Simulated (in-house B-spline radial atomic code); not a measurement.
Settings and results of a run for neutral bohrium. All numbers are computed (scalar-relativistic (X2C) M06-2X, spin-polarised, spherical fractional occupations, exact exchange averaged over the configuration; Fermi nucleus of rms radius 5.97332 fm) with a B-spline radial code for spherical atoms, not measured.

Command:
```bash
python run_scf.py task.json out
```
Settings (nuclear radius in fm, mass in u):
```
Z                107
configuration    [Rn] 5f14 6d5 7s2
hamiltonian      x2c
method           m062x
spin_polarised   True
nucleus          fermi
rms_radius       5.97332
atomic_mass      270.13337
speed_of_light   137.035999084
exact_exchange   averaged over the configuration
```

Output (hartree, bohr):
```
 radial grid: 76 intervals, B-splines of order 8, outer radius 50 bohr

 iter        energy (Eh)    residual
    1      -41566.659938    4.01e-01
    2      -41566.702863    6.90e-03
    3      -41566.704315    3.21e-03
    4      -41566.704428    2.66e-03
    5      -41566.704481    2.01e-03
    6      -41566.704497    1.58e-03
    7      -41566.704509    1.42e-03
    8      -41566.704521    1.27e-03
    9      -41566.704535    9.63e-04
   10      -41566.704537    9.03e-04
   11      -41566.704541    5.69e-04
   12      -41566.704546    4.22e-04
   13      -41566.704545    1.00e-03
   14      -41566.704538    1.25e-03
   15      -41566.704472    3.07e-03
   16      -41566.704544    1.28e-03
   17      -41566.704526    2.42e-03
   18      -41566.704354    3.83e-03
   19      -41566.704546    4.94e-04
   20      -41566.704547    1.14e-04
   21      -41566.704547    4.39e-05
   22      -41566.704547    3.05e-05
   23      -41566.704547    3.05e-05
   24      -41566.704547    3.71e-05
   25      -41566.704547    1.95e-05
   26      -41566.704547    2.32e-06
   27      -41566.704547    1.19e-06
   28      -41566.704547    4.43e-07

 total energy                    -41566.70455
 kinetic                           56612.9846
 electron-nucleus                -112673.7944
 Hartree                           15151.0328
 exact exchange                     -345.8848
 exchange-correlation               -311.0428

 orbital      occ     eigenvalue          <r>       <r^2>       <1/r>       r_max
 1s up      1.000     -6229.3661   0.00965172 0.000139897     204.176    0.004791
 1s down    1.000     -6229.3667   0.00965172 0.000139897     204.176    0.004791
 2s up      1.000     -1242.0164    0.0436242  0.00233552     50.3712      0.0372
 2s down    1.000     -1242.0121    0.0436242  0.00233552     50.3712      0.0372
 2p up      3.000      -977.3397    0.0429757  0.00229164     30.6946     0.03271
 2p down    3.000      -977.3347    0.0429756  0.00229164     30.6947     0.03271
 3s up      1.000      -329.9286     0.115701   0.0155083     17.0922      0.1079
 3s down    1.000      -329.9261     0.115701   0.0155082     17.0923      0.1079
 3p up      3.000      -258.4209     0.122983   0.0176964     12.0057      0.1137
 3p down    3.000      -258.4188     0.122983   0.0176962     12.0058      0.1137
 3d up      5.000      -204.7972     0.114476   0.0153178     10.4649     0.09441
 3d down    5.000      -204.7933     0.114478   0.0153181     10.4647     0.09441
 4s up      1.000       -92.3655      0.24895   0.0702135     7.08385      0.2393
 4s down    1.000       -92.3599      0.24895   0.0702139     7.08385      0.2393
 4p up      3.000       -68.9445     0.273681   0.0852684     5.36814      0.2618
 4p down    3.000       -68.9390     0.273681   0.0852685     5.36814      0.2618
 4d up      5.000       -48.7252     0.284637   0.0932001     4.68951      0.2661
 4d down    5.000       -48.7173     0.284655   0.0932127     4.68918      0.2662
 5s up      1.000       -23.0704     0.496814    0.276536     3.19026        0.48
 5s down    1.000       -23.0613     0.496772    0.276488     3.19064        0.48
 5p up      3.000       -15.2041     0.566363    0.360728     2.49629      0.5399
 5p down    3.000       -15.1920     0.566305    0.360671     2.49666      0.5399
 4f up      7.000       -30.0214     0.272025   0.0854756     4.31275      0.2249
 4f down    7.000       -30.0178     0.272016   0.0854703     4.31289      0.2249
 5d up      5.000        -8.0000     0.652017    0.482797     2.06518      0.6014
 5d down    5.000        -7.9828     0.652102    0.482916     2.06484      0.6016
 6s up      1.000        -3.9501      1.06134      1.2588     1.32838      0.9802
 6s down    1.000        -3.9008      1.05136     1.23188     1.34087      0.9783
 6p up      3.000        -1.9220      1.33179     2.00085    0.992068       1.184
 6p down    3.000        -1.7932      1.29601     1.88669     1.02129       1.171
 5f up      7.000        -1.5602     0.836239    0.827096     1.56496      0.6882
 5f down    7.000        -1.5352     0.827372    0.805498     1.57709       0.687
 6d up      5.000        -0.2965      2.13131     5.34134    0.606403       1.674
 7s up      1.000        -0.3712      2.78161     8.75225    0.463304       2.402
 7s down    1.000        -0.2405      3.20188     11.7868    0.395095       2.603
```

Time taken, with all properties: 4.2 s on 1 thread of Arm Neoverse N1, with other jobs on the host.

One-electron X2C: radii and densities carry no picture-change correction, so inner-shell <1/r> comes out high (for 1s by about 2 % at Z = 33, 5 % at 54, 10 % at 75, 30 % at 118) and <r> low.
